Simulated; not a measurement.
CH3NSi2, SMILES `N#C[Si][SiH3]` (lower singlet) (charge 0, multiplicity 1). This singlet lies 0.75 eV below the relaxed triplet at the level frozen-core fic-MRCISD+Q@CASSCF(2e,2o)/cc-pVTZ.

Cartesian coordinates (Å):
SMILES: N#C[Si][SiH3]
```xyz
7

N      2.6581     0.7468    -0.5849
C      1.8778    -0.1005    -0.4559
Si     0.7210    -1.5472    -0.2862
Si    -1.0449    -0.0233     0.2542
H     -0.6550     0.7571     1.4609
H     -1.2340     0.9012    -0.8978
H     -2.3230    -0.7340     0.5235
```
Charge 0, spin multiplicity 1.

The restricted HF start is unstable towards unrestricted orbitals.

Task: Give the natural occupations of the active orbitals, the CASSCF energy and the corrected energy for frozen-core SC-NEVPT2@CASSCF(6e,6o)/cc-pVTZ // PBE0-D3(BJ)/def2-TZVP.

Result: 
```
Property                                         Result
-------------------  ----------------------------------
natural occupations  1.98, 1.94, 1.94, 0.06, 0.06, 0.02
CASSCF energy                              -672.0391 Ha
corrected energy                           -672.4498 Ha
```
